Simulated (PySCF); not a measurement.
**How methods differ on the ionisation energy of Po⁺**

Po⁺ [Xe] 4f14 5d10 6s2 6p3 (4S) → Po²⁺ [Xe] 4f14 5d10 6s2 6p2 (3P), as a difference of total energies. Calculation: PySCF 2.14, in cc-pVDZ-PP with ECP60MDF (4s3p2d, 23 functions); scalar relativity through the core potential. Correlated levels: valence: 5s2 5p6 5d10 frozen. The calculations carry no spin-orbit coupling.

```tsv
method	ionisation energy (eV)
UHF	17.481
M06-2X	17.988
TPSS	17.817
MP2 (valence)	17.728
SCS-MP2 (valence)	17.642
CCSD (valence)	17.720
CCSD(T) (valence)	17.722
```

Task: How much does correlation contribute at CCSD(T) (valence)?

Result: 17.722 − (17.481) = 0.241 eV, measured against UHF.

Spin-orbit coupling is strong in these open shells (close to jj coupling). The scalar numbers leave it out and a first-order estimate fails, so it can dominate the gap to the real levels.

Errors of the correlated levels include the incompleteness of this basis and the frozen core.

For comparison: 19.3 ± 1.7 eV (semi-empirical (NIST evaluation); NIST Atomic Spectra Database, ionization energies).
